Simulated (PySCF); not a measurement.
# Pm(III) with different ligands

Computed with PySCF 2.14.0, PBE0, def2-SVP on the ligands, density fitting, scalar-relativistic core potentials, no spin-orbit coupling, vacuum. The metal has lcecp-1-SVP with ECP50. Each complex is relaxed within the symmetry of a template of the same shape. Distances are means of the shortest metal–ligand contacts, charges and spins Mulliken's; removal energies are rigid, with the ligand's formal charge and no counterpoise, so too large; for an anion taken off a cation in vacuum most of it is the attraction of opposite charges, and multiply charged cations can part far more cheaply with an electron moved from ligand to metal. lcecp potentials hold a fixed number of 4f electrons in the core, out of states, spins and gaps. Ligands: NC cyanide bound by N.

| complex | point group | M–first ligand (Å) | charge on M (e) | removal of one first-named ligand (eV) | strongest infrared band, degenerate modes summed (cm⁻¹) | unstable modes (below −25 cm⁻¹) |
| --- | --- | --- | --- | --- | --- | --- |
| [Pm(CN)2]+ | C2v | 2.311 | 1.63 | 13.32 | 2266 | 0 |
| [Pm(NC)2]+ | C2v | 2.161 | 1.62 | 13.50 | 2054 | 0 |
| [PmI2]+ | C2v | 2.789 | 1.12 | 12.36 | 220 | 0 |
| [Pm(OH)2]+ | C2v | 2.009 | 1.41 | 17.29 | 563 | 0 |
| [Pm(SH)2]+ | C2, nearly C2v | 2.537 | 1.13 | 14.13 | 380 | 0 |

Question: A further member has point group C2v, M–first ligand (Å) 2.128, charge on M (e) 1.23, removal of one first-named ligand (eV) 16.70, strongest infrared band, degenerate modes summed (cm⁻¹) 630, unstable modes (below −25 cm⁻¹) 0. Which complex is it?

Answer: [Pm(NH2)2]+. This is one of several that fit.

Moved off a saddle point of the template and relaxed again: [Pm(NH2)2]+. One start shape was tried for each, so a minimum needn't be the lowest isomer.

Timing: 24 timed runs behind this (inputs of 3 to 7 atoms) needed 0.4 to 53 s of wall time each (median 16 s), on 2 threads of various Arm Neoverse and Intel Xeon processors. The hosts were shared with other jobs, which can slow a run.
